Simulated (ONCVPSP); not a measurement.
Configuration tests for Po (Z = 84) (ONCV)

- Element: polonium (Po)
- Generator: ONCVPSP 4.0.1
- Type: optimised norm-conserving Vanderbilt (ONCV)
- Functional: LDA (Perdew-Wang 92)
- Relativity: scalar-relativistic
- Frozen core: [Kr] 4d10 4f14
- Valence charge: 24
- Reference configuration: 5s2 5p6 5d10 6s2 6p2.5 (charge +1.5)
- Partial waves: 5s+6s: rc 1.45 bohr, ncon 5, nbas 10, qcut 7 1/bohr, 2 projectors; 5p+6p: rc 1.55 bohr, ncon 3, nbas 8, qcut 7.1 1/bohr, 3 projectors, debl 2.2 Ha; 5d: rc 1.70 bohr, ncon 3, nbas 8, qcut 11.2 1/bohr, 3 projectors, debl 3.4 Ha
- Local potential: polynomial inside 1.10 bohr (lpopt 5, dvloc0 6 Ha)
- Core correction: none

Energies are relative to the spin-unpolarised reference configuration 5s2 5p6 5d10 6s2 6p2.5; without spin polarisation the order of configurations can differ from experiment.

(1) Give the all-electron excitation energy and the error of the potential for: 5s2 5p6 5d10 6s2 6p4; 5s2 5p6 5d10 6s2 6p3; 5s2 5p6 5d10 6s2 6p2; 5s1 5p6 5d10 6s2 6p4.

Levels in the configuration 5s1 5p6 5d10 6s2 6p4:

```
level  all-electron (eV)  pseudo (eV)
   5s           -189.518     -190.483
   5p           -122.769     -123.185
   5d            -48.071      -48.036
   6s            -27.702      -27.762
   6p            -14.589      -14.604
```

Answers

(1)

```tsv
valence configuration	charge	ΔE all-electron (eV)	error AE − PS (meV)
5s2 5p6 5d10 6s2 6p4	0	-17.034	+7.1
5s2 5p6 5d10 6s2 6p3	+1	-7.607	+3.3
5s2 5p6 5d10 6s2 6p2	+2	9.672	-4.4
5s1 5p6 5d10 6s2 6p4	+1	163.483	-607
```

Run time: the ONCVPSP run behind this took 6.8 s of wall time on one thread (processor not recorded).
